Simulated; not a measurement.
CH2GaNO, SMILES `O=C=[N][GaH2]` from Hartree–Fock to CCSD(T)

```csv
atom,x (Å),y (Å),z (Å)
O1,2.547,1.214,-0.687
C2,1.519,0.728,-0.414
N3,0.471,0.232,-0.138
Ga4,-1.128,-0.539,0.306
H5,-1.379,-1.942,-0.315
H6,-2.030,0.307,1.248
```

The species carries charge 0 and has multiplicity 1. Correlated methods include outer-core shells of Ga, which these sets cover unevenly. Scalar relativity is left out up to krypton. Geometry: relaxed with PBE0-D4/def2-TZVP. Frozen core, restricted reference.

```
     basis      HF (Eh)  MP2 corr.
  def2-SVP  -2091.24732   -0.66875
def2-TZVPP  -2091.69676   -0.79127
def2-QZVPP  -2091.74479   -1.07945
```

Task: Estimate the CCSD correlation energy and the (T) correction in each basis where they were run (hartree).

Result: 
```tsv
basis	CCSD corr.	(T)
def2-SVP	-0.66924	-0.02555
def2-TZVPP	-0.78991	-0.03720
```

Wall times of runs on this molecule (6 atoms): PBE0-D4/def2-SVP single point, 0.8 s; PBE0-D4/def2-TZVP vibrational analysis, 47 s. They ran on 4 threads of Arm Neoverse V1. The hosts were shared, and the program was a development build.
